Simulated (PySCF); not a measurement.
C4H4F4S (charge -1 and doublet state).
Numbering: `[F:1][CH2:2][C:3]([S-:4])[CH2:5][C:6]([F:7])([F:8])[F:9]` (hydrogens: H10, H11 on C2; H12, H13 on C5)

Structure used (GFN2-xTB), in Å, numbered top down from 1:
```
atom  x, y, z in Å
F1    -1.8164    0.0344    1.9038
C2    -1.6287    0.4013    0.5056
C3    -0.8066   -0.5432   -0.2412
S4    -1.4915   -1.5945   -1.3875
C5     0.6458   -0.6763    0.1121
C6     1.5221    0.4082   -0.4902
F7     1.5020    0.4710   -1.8277
F8     1.2293    1.6530   -0.0586
F9     2.8406    0.2410   -0.1668
H10   -1.1966    1.4081    0.5989
H11   -2.6415    0.4496    0.1038
H12    1.0290   -1.6266   -0.2670
H13    0.8081   -0.6257    1.1971
```

The hyperfine couplings belong to this conformer and change with its torsions.

Method: PySCF, UKS B3LYP, pcH-1 on C F H S, non-relativistic, mean-field spin-orbit, GIAO. Whether the extra electron is bound in the gas phase wasn't checked; a finite basis holds it in any case. A GFN2-xTB geometry isn't a minimum of the functional, and hyperfine couplings can be far from their values at a DFT geometry, by a factor of two or more for some ions and for spin on atoms past the first row. The SCF solution wasn't tested for stability.

Question: The isotropic 19F couplings, averaged over equivalent nuclei, are +353.5, +4.2 MHz. Assign them to F1; F7/F8/F9.

Answer: 
| site | a_iso (MHz) | ρ(0) (bohr⁻³) | position | distance from C3 (Å) | bound to | spin population there | largest \|T\| (MHz) |
| --- | --- | --- | --- | --- | --- | --- | --- |
| F1 | +353.5 | +0.0838 | 2 bonds from C3 | 2.44 | C2 | +0.01 | 170.8 |
| F7/F8/F9 | +4.2 | +0.0010 | 3 bonds from C3 | 3.24 | C6 | +0.02 | 7.7 |

Question: Match the computed a_iso(13C) values +55.4, +53.1, -21.8, -3.1 MHz with the sites C2; C3; C5; C6.

Answer: 
| site | a_iso (MHz) | ρ(0) (bohr⁻³) | position | distance from C3 (Å) | spin population | largest \|T\| (MHz) |
| --- | --- | --- | --- | --- | --- | --- |
| C2 | -3.1 | -0.0028 | 1 bond from C3 | 1.46 | +0.01 | 3.5 |
| C3 | +53.1 | +0.0468 | largest spin population | 0.00 | +0.51 | 98.2 |
| C5 | -21.8 | -0.0194 | 1 bond from C3 | 1.50 | -0.04 | 1.9 |
| C6 | +55.4 | +0.0493 | 2 bonds from C3 | 2.53 | +0.02 | 5.0 |

Question: Match the computed a_iso(1H) values +20.4, +14.6 MHz (means over equivalent nuclei) with the sites H10/H11; H12/H13.

Answer: 
```
   site  a_iso (MHz)  ρ(0) (bohr⁻³)         position  distance from C3 (Å)  bound to  spin population there  largest |T| (MHz)
H10/H11        +14.6        +0.0033  2 bonds from C3                  2.14        C2                  +0.01                7.0
H12/H13        +20.4        +0.0046  2 bonds from C3                  2.15        C5                  -0.04                6.3
```

ρ(0) is the spin density at the nucleus and T the dipolar tensor; a_iso includes a spin–orbit part; entries for several nuclei are means. The largest Mulliken spin populations are on C3 (+0.51) and S4 (+0.43). The angles at C3 add up to 359.7°, so it is planar. Main spin sites, with 60 % or more of the largest population: C3, S4; positions count bonds from the nearest.

Examples of negative spin density at the nucleus (bohr⁻³): C5 (-0.0194) and C2 (-0.0028).

Nuclei that the bonding pattern makes equivalent are averaged, as if the motion that swaps them (rotation, inversion, ring flip) were fast. The three 19F nuclei of mean +4.2 MHz run from -2.2 to 15.1 MHz in the frozen geometry. The 1H value of +14.6 MHz is a mean of couplings from -1.4 to 30.7 MHz in this one geometry, not an average over conformers. The 1H value of +20.4 MHz is a mean of couplings from 7.5 to 33.4 MHz in this one geometry, not an average over conformers.

C3, the radical centre as drawn in `FC[C]([S-])CC(F)(F)F`, holds a spin population of +0.51 out of 1.

The PySCF run behind this (13 atoms in its input) took 84 s of wall time on one thread of Arm Neoverse V2, with a peak memory of 0.97 GiB. The host was shared with other jobs, which can slow a run.
